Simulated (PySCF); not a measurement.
The PySCF input:
```python
from pyscf import gto, scf, dft

mol = gto.M(
    atom='''
Sb    0.012942    0.000905    1.012476
I    -1.868655   -1.503724   -0.299579
I    -0.373824    2.366280   -0.322147
I     2.230025   -0.863427   -0.352543
''',
    basis='sto-3g',
    charge=0,
    spin=0,
    verbose=4,
)

mf = dft.RKS(mol)
mf.xc = 'r2scan'
mf.kernel()
```

Q: Give the dipole moment at the level R2SCAN/STO-3G (PySCF).

A: 1.26 D

Q: Predict the Mulliken (on the basis functions themselves) charges in atom order from R2SCAN/STO-3G.

A: Sb1 0.34, I2 -0.11, I3 -0.11, I4 -0.11

Q: Estimate the total energy that R2SCAN/STO-3G returns for this input.

A: -26812.8319 Eh
